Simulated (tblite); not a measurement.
Computed values, GFN2-xTB/tblite, gas phase, harmonic and unscaled. The method is semi-empirical: single wavenumbers can be off by several per cent or more. Modes of hydrogen on phosphorus and silicon can be 10 to 20 % off. One conformer each. Thermal functions are those of the rigid rotor and harmonic oscillator, without mixing of conformers.

Question: Order these by their ideal-gas entropy at 200 K and 1 bar, highest first (cal/(mol K)).
A. `C#CC[P+](C)(C)CP`
B. `CS[SiH2]OC(=C)C`
C. `O=S(=O)(Cl)CC[SiH3]`
D. `O=c1cc1`
E. `O=Cc1nccn1[SiH3]`
F. `C=CC1=C(C=C)[P@H+](C)CC1`
G. `C=Cc1nnsc1C=C`

Answer: A (93.7), B (91.9), F (90.6), C (83.9), G (81.2), E (74.7), D (56.9).

```json
{"SMILES": "C#CC[P+](C)(C)CP", "atoms": "21", "mass (u)": "147.05", "symmetry number": "1", "modes under 300 cm⁻¹": "12", "ZPE (kcal/mol)": "102.6", "S translation (cal/(mol K))": "38.9", "S rotation": "28.5", "S vibration": "26.3", "S": "93.7", "Cp": "35.5"}
{"SMILES": "C=C(C)O[SiH2]SC", "atoms": "17", "mass (u)": "134.02", "symmetry number": "1", "modes under 300 cm⁻¹": "8", "ZPE (kcal/mol)": "80.6", "S translation (cal/(mol K))": "38.6", "S rotation": "27.9", "S vibration": "25.3", "S": "91.9", "Cp": "29.7"}
{"SMILES": "C=CC1=C(C=C)[P@H+](C)CC1", "atoms": "24", "mass (u)": "153.08", "symmetry number": "1", "modes under 300 cm⁻¹": "9", "ZPE (kcal/mol)": "123.5", "S translation (cal/(mol K))": "39.0", "S rotation": "29.0", "S vibration": "22.5", "S": "90.6", "Cp": "33.7"}
{"SMILES": "O=S(=O)(Cl)CC[SiH3]", "atoms": "14", "mass (u)": "157.96", "symmetry number": "1", "modes under 300 cm⁻¹": "7", "ZPE (kcal/mol)": "56.1", "S translation (cal/(mol K))": "39.1", "S rotation": "27.9", "S vibration": "16.9", "S": "83.9", "Cp": "27.2"}
{"SMILES": "C=Cc1nnsc1C=C", "atoms": "15", "mass (u)": "138.03", "symmetry number": "1", "modes under 300 cm⁻¹": "6", "ZPE (kcal/mol)": "66.4", "S translation (cal/(mol K))": "38.7", "S rotation": "28.2", "S vibration": "14.3", "S": "81.2", "Cp": "24.9"}
{"SMILES": "O=Cc1nccn1[SiH3]", "atoms": "14", "mass (u)": "126.02", "symmetry number": "1", "modes under 300 cm⁻¹": "5", "ZPE (kcal/mol)": "58.6", "S translation (cal/(mol K))": "38.5", "S rotation": "27.1", "S vibration": "9.1", "S": "74.7", "Cp": "22.2"}
{"SMILES": "O=c1cc1", "atoms": "6", "mass (u)": "54.01", "symmetry number": "2", "modes under 300 cm⁻¹": "0", "ZPE (kcal/mol)": "23.2", "S translation (cal/(mol K))": "35.9", "S rotation": "20.2", "S vibration": "0.8", "S": "56.9", "Cp": "10.5"}
```

Entropies and Cp are for 200 K and 1 bar.

Timing: one of the runs behind this, the GFN2-xTB harmonic vibrations run (6 atoms in its input), took 0.04 s on one thread of Arm Neoverse V2, with a peak memory of 0.23 GiB. The host was shared, so the time is rough.
